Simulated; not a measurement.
Frontier orbitals of `[SH][GaH][CH2][SbH2]`.

The species carries charge 0 and has multiplicity 1. Correlated methods include outer-core shells of Ga, Sb, which these sets cover unevenly. Scalar relativity is left out up to krypton. Sb takes the def2 core potential. The structure was optimised at the PBE0-D4/def2-TZVP level. It is one conformer, not always the lowest. Basis def2-TZVPP, the Gaussian-basis code of the program.

Orbital energies of one run (eV). Highest occupied ones, from the top: -5.83, -6.24, -6.91, -7.45, -7.86, -8.26, -9.36, -10.28, -10.79, -13.69, -16.81, -17.36, -19.70, -19.72. Empty: -1.61, -1.30, -0.93, -0.10, 0.03, 0.32.

Which functional gave them?
A. CAM-B3LYP
B. BLYP
C. HSE06 (plane-wave form)
D. B97M-V

B. HOMO energies: BLYP -5.83, B97M-V -6.24, HSE06 -6.64, CAM-B3LYP -8.22 eV.

Wall-clock times of runs on this molecule (10 atoms): PBE0-D4/def2-TZVPP single point, 6 s; PBE0-D4/def2-TZVP vibrational analysis, 4.4 min. They ran on 4 threads of Arm Neoverse V1. The hosts were shared with other jobs. The program was a development build.
